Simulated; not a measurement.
Reaction (redistribution): `C[As](C)[SiH3]` + `[CH3][Al]([SiH3])[SiH3]` → `[SiH3][Al]([SiH3])[SiH3]` + trimethylarsine

Program: an electronic-structure code. Geometries: PBE0-D4/def2-TZVP. ΔE: electronic, gas phase. CBS: MP2 limit from def2 TZ/QZ plus the TZ coupled-cluster correction, frozen cores. Functionals use def2-TZVPP. For As outer-core shells are correlated without core-valence functions, which leaves a few kJ/mol of doubt a bond. Scalar relativity is left out up to krypton.

```tsv
level	ΔE (kJ/mol)
r2SCANh-D4	37.6
LC-ωPBE	35.1
```

What does CCSD(T)/CBS give? (Estimate.)

The program gave: +36.4 kJ/mol. The listed levels differ from it by 1.2, -1.3 kJ/mol.

Largest T1 diagnostic among the species: 0.014.

Leaving LDA and LC-ωPBE aside and taking each functional with its dispersion term where it has one, the values, not all of them listed here, spread over 9.3 kJ/mol, from revPBE-D4 to ωB97M-V. At CCSD(T), def2-SVP lies −4.3 kJ/mol from the extrapolated value and def2-TZVPP −5.1 kJ/mol.

CCSD(T)/CBS has its own doubt, a few kJ/mol and more with outer-core shells, so smaller differences from it don't rank the levels.

Wall-clock times of runs on species here: PBE0-D4/def2-TZVP vibrational analysis (4 runs), 89 s to 3.1 min each. They ran on 2 to 4 threads of various AMD EPYC, Arm Neoverse and Intel Xeon processors (where recorded), plus one NVIDIA H100 GPU for one of the runs. Some shared hosts and GPUs; development build.
